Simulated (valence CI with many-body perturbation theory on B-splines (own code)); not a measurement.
Results of a calculation; reference values are marked as such.
Md²⁸⁺ in three bases

Level of theory: valence CI with perturbative core correlation (CI+MBPT): five valence electrons over a frozen Dirac-Fock core [Xe] 4f14, a basis of 7 s, 7 p, 8 d, 6 f, 4 g, 1 h functions for each j, with the one-electron correlation potential Σ1, the two-electron term Σ2, the three-electron term Σ3, Breit, model QED; selected CI, second order for the rest (own B-spline code, finite nucleus).

The last digits are not significant, and no measured levels were compared; by estimate large intervals hold to a few tenths of a per cent, small ones and those within an open d or f shell to about a per cent. Among the levels kept, up to 290 cm⁻¹ of a level comes from second order outside the variational space, and about a tenth of that is noise between levels of different J, which matters for small intervals. Only levels of the ground parity were solved; by the run's estimate the other parity begins above the list, which can be wrong where configurations are misplaced.

The reference run has the lowest level (5d3/2^4 5d5/2) J=5/2 and an ionisation energy of 829.335 eV. Its largest variational space holds 19996 state functions.

Levels are named by their leading jj configuration (3d3/2^4 stands for four electrons in 3d with j = 3/2), which in mixed levels can hold well under half, so a name can repeat and another be missing. Letters in brackets count levels of one name in rising energy.

Changed runs:
A. basis 6 s, 6 p, 5 d, 5 f, 1 g
B. basis 5 s, 5 p, 4 d, 4 f

Excitation energies of the reference run in cm⁻¹, and shifts in cm⁻¹:

```csv
Level,Reference,A,B
(5d3/2^3 5d5/2^2) J=5/2 [a],130716,-288,-711
(5d3/2^3 5d5/2^2) J=7/2 [a],155794,-151,+285
(5d3/2^3 5d5/2^2) J=3/2 [a],158850,-84,+251
(5d3/2^3 5d5/2^2) J=11/2,161989,+32,+415
(5d3/2^3 5d5/2^2) J=9/2,170814,-68,+770
(5d3/2^3 5d5/2^2) J=5/2 [b],177511,-69,+1058
(5d3/2^3 5d5/2^2) J=1/2,184303,+30,+1163
(5d3/2^3 5d5/2^2) J=7/2 [b],186751,-11,+1281
(5d3/2^3 5d5/2^2) J=3/2 [b],221986,+159,+1769
(5d3/2^2 5d5/2^3) J=5/2 [a],284805,-331,-592
(5d3/2^2 5d5/2^3) J=7/2 [a],303295,-300,+118
(5d3/2^2 5d5/2^3) J=11/2,307482,-170,+155
Ionisation energy (eV),829.335,-0.074,-0.224
```

Time and hardware: 3 timed runs behind this took 1.7 to 4.7 min of wall time each, on one thread of Arm Neoverse N1. The hosts were shared, so the times are rough.
